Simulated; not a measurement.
Isoelectronic series with 40 electrons, each ion in its NIST ground configuration. Calculated with a radial shooting solver on a logarithmic mesh with Libxc functionals: scalar-relativistic Kohn-Sham, BLYP, spin-polarised, spherical densities, finite nucleus; open shells are filled with parallel spins first (spin-orbit coupling, left out, can overturn this in heavy ions); Fermi nuclear charge, rms radius of each element as measured or else 0.836 A^(1/3) + 0.57 fm. Total energies (hartree) and mean radii <r> (bohr) (* marks an orbital that is empty in some or all of the ions):

| ion | configuration | E (hartree) | 4d down* | 4d up | 4p down | 4p up | 4s down |
|---|---|---|---|---|---|---|---|
| Zr | [Kr] 4d2 5s2 | -3599.01869 | 2.386 | 2.267 | 1.367 | 1.372 | 1.210 |
| Rh5+ | [Kr] 4d4 | -4778.53320 | 1.268 | 1.253 | 1.038 | 1.039 | 0.9569 |
| Sn10+ | [Kr] 4d4 | -6146.09171 | 0.9178 | 0.9132 | 0.8288 | 0.8283 | 0.7834 |
| Cs15+ | [Kr] 4d4 | -7705.6734 | 0.7337 | 0.7316 | 0.6918 | 0.6912 | 0.6623 |
| Nd20+ | [Kr] 4d4 | -9462.8657 | 0.6153 | 0.6140 | 0.5944 | 0.5938 | 0.5729 |
| Tb25+ | [Kr] 4d4 | -11424.4589 | 0.5312 | 0.5304 | 0.5211 | 0.5205 | 0.5039 |
| Yb30+ | [Kr] 4d4 | -13598.5141 | 0.4680 | 0.4674 | 0.4637 | 0.4632 | 0.4489 |
| Re35+ | [Kr] 4d4 | -15994.8097 | 0.4185 | 0.4180 | 0.4174 | 0.4171 | 0.4037 |
| Hg40+ | [Kr] 4d4 | -18624.7115 | 0.3785 | 0.3782 | 0.3792 | 0.3789 | 0.3659 |
| At45+ | [Kr] 4d4 | -21501.9864 | 0.3455 | 0.3452 | 0.3471 | 0.3469 | 0.3336 |
| Th50+ | [Kr] 4d4 | -24642.5267 | 0.3177 | 0.3175 | 0.3197 | 0.3195 | 0.3057 |
| Am55+ | [Kr] 4d4 | -28067.0495 | 0.2940 | 0.2938 | 0.2960 | 0.2958 | 0.2811 |
| Fm60+ | [Kr] 4d4 | -31801.0947 | 0.2735 | 0.2734 | 0.2753 | 0.2751 | 0.2592 |
| Db65+ | [Kr] 4d4 | -35873.9605 | 0.2556 | 0.2555 | 0.2569 | 0.2568 | 0.2395 |
| Ds70+ | [Kr] 4d4 | -40324.6013 | 0.2398 | 0.2397 | 0.2406 | 0.2405 | 0.2216 |

Time and hardware: 15 timed runs behind this took 0.18 to 0.23 s of wall time each (median 0.2 s), on one thread (processor not recorded).
